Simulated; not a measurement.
Dispersion coefficients C6 (hartree bohr^6) between ground-configuration atoms and ions, from the Casimir-Polder integral (3/pi) of alpha_A(iw) alpha_B(iw). All-electron calculation, scalar-relativistic Kohn-Sham, exchange-only LDA, spin-polarised, spherical densities, finite nucleus; open shells are filled with parallel spins first; Fermi nuclear charge, rms radius of each element as measured or else 0.836 A^(1/3) + 0.57 fm. Program: a radial shooting solver on a logarithmic mesh with Libxc functionals. Response by self-consistent Sternheimer equations with the Hartree and adiabatic exchange-only LDA kernel, the relativistic mass of each level held fixed and spin-orbit coupling left out.

\begin{tabular}{lrrrrrrrr}
C6 & Li & Be+ & B2+ & C3+ & N4+ & O5+ & F6+ & Ne7+ \\ \hline
Li & 1260 &  &  &  &  &  &  &  \\
Be+ & 246.4 & 56.96 &  &  &  &  &  &  \\
B2+ & 87.86 & 22.01 & 8.899 &  &  &  &  &  \\
C3+ & 41.02 & 10.78 & 4.489 & 2.310 &  &  &  &  \\
N4+ & 22.38 & 6.081 & 2.586 & 1.350 & 0.7971 &  &  &  \\
O5+ & 13.53 & 3.765 & 1.627 & 0.8589 & 0.5116 & 0.3306 &  &  \\
F6+ & 8.784 & 2.492 & 1.091 & 0.5813 & 0.3486 & 0.2266 & 0.1560 &  \\
Ne7+ & 6.018 & 1.734 & 0.7673 & 0.4120 & 0.2486 & 0.1623 & 0.1122 & 0.08098 \\
\end{tabular}

Static polarisabilities (bohr^3): Li ([He] 2s1) 152.4, Be+ ([He] 2s1) 21.36, B2+ ([He] 2s1) 6.783, C3+ ([He] 2s1) 2.980, N4+ ([He] 2s1) 1.565, O5+ ([He] 2s1) 0.9212, F6+ ([He] 2s1) 0.5865, Ne7+ ([He] 2s1) 0.3956. The combination rule 2 Ca Cb / ((alpha_b/alpha_a) Ca + (alpha_a/alpha_b) Cb) gives 10.74 for Be+-C3+, against 10.78 from the integral.

Cost: 8 timed runs behind this took 0.09 to 0.1 s of wall time each (median 0.09 s), on one thread (processor not recorded).
